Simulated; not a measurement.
Rf II, configuration [Rn] 5f14 6d1 7s2. All-electron calculation, scalar-relativistic Kohn-Sham, exchange-only PBE, spin-polarised, spherical densities, finite nucleus; open shells are filled with parallel spins first (spin-orbit coupling, left out, can overturn this in heavy ions); Fermi nuclear charge, rms radius 5.95 fm (estimated from 0.836 A^(1/3) + 0.57 fm). Program: a radial shooting solver on a logarithmic mesh with Libxc functionals.

Unscreened Slater integrals over Kohn-Sham orbitals (eV). They are taken over the spin-up orbitals. Empty in this configuration: 7p.

F0(6d,6d): 9.9407
F2(6d,6d): 5.1060
F4(6d,6d): 3.3333
F0(6d,7s): 8.7243
G2(6d,7s): 3.5823
F0(6d,5f): 12.763
F2(6d,5f): 3.4614
F4(6d,5f): 1.6916
G1(6d,5f): 1.5625
G3(6d,5f): 1.2192
G5(6d,5f): 0.93103
F0(6d,6p): 12.038
F2(6d,6p): 5.3445
G1(6d,6p): 5.6452
G3(6d,6p): 3.5028
F0(6d,7p): 6.6299
F2(6d,7p): 2.5481
G1(6d,7p): 1.8046
G3(6d,7p): 1.2835
F0(7s,7s): 8.0321
F0(7s,5f): 10.233
G3(7s,5f): 0.48509
F0(7s,6p): 9.8203
G1(7s,6p): 1.0978
F0(7s,7p): 6.3805
G1(7s,7p): 3.2646
F0(5f,5f): 26.281
F2(5f,5f): 13.075
F4(5f,5f): 8.5727
F6(5f,5f): 6.3114
F0(5f,6p): 19.470
F2(5f,6p): 8.1224
G2(5f,6p): 4.7835
G4(5f,6p): 3.5974
F0(5f,7p): 7.2403
F2(5f,7p): 0.94583
G2(5f,7p): 0.23507
G4(5f,7p): 0.20786
F0(6p,6p): 16.806
F2(6p,6p): 9.1703
F0(6p,7p): 7.0534
F2(6p,7p): 1.5085
G0(6p,7p): 0.25506
G2(6p,7p): 0.34948
F0(7p,7p): 5.5573
F2(7p,7p): 3.0261

Derived for the open shells (J is the average intra-shell exchange parameter used in DFT+U). 6d: Racah B = F2/49 - 5 F4/441 = 0.06641 eV, C = 35 F4/441 = 0.2645 eV, C/B = 3.98, F4/F2 = 0.653, J = (F2 + F4)/14 = 0.6028 eV.

The calculation behind this took 0.5 s (wall time) on one thread (processor not recorded).
